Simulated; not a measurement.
Reaction (substitution at a C–Al bond): `N#[C][Al]([Cl])[Cl]` + `BO` → `BOC#N` + `[Cl][AlH][Cl]`

Calculated with an electronic-structure code (gas phase, PBE0-D4/def2-TZVP geometries, no zero-point term in ΔE). CBS: MP2 limit from def2 TZ/QZ plus the TZ coupled-cluster correction, frozen cores. This one scheme is used for every species.

| species | CCSD(T)/CBS(def2) energy (Eh) |
| --- | --- |
| `N#[C][Al]([Cl])[Cl]` | -1254.46678 |
| `BO` | -101.80414 |
| `BOC#N` | -193.90056 |
| `[Cl][AlH][Cl]` | -1162.30651 |

(1) Work out ΔE.

Largest T1 diagnostic among the species: 0.016.

Answers

(1) ΔE = (-193.90056) + (-1162.30651) − (-1254.46678) − (-101.80414) = 0.06385 Eh = +1.74 eV.

Leaving LDA and LC-ωPBE aside and taking each functional with its dispersion term where it has one, the values, not all of them listed here, spread over 0.16 eV, from PBE-D4 to ωB97M-V. LDA lies −0.12 eV from PBE without D4. From BLYP to BHLYP (50 % exact exchange), in def2-TZVPP and without D4, ΔE moves by +0.04 eV. In def2-TZVPP, CCSD(T) changes the Hartree–Fock value by +0.15 eV (the triples alone add +0.01 eV) and MP2 changes it by +0.21 eV.

Wall times of runs on species here (4 to 6 atoms): PBE-D4/def2-TZVPP single point (4 runs), 0.75 to 1.6 s each; PBE0-D4/def2-TZVP vibrational analysis (4 runs), 11 to 59 s each. They ran on 2 to 4 threads of Arm Neoverse V1 or Arm Neoverse V2 (where recorded). Some hosts were shared, and the program was a development build.
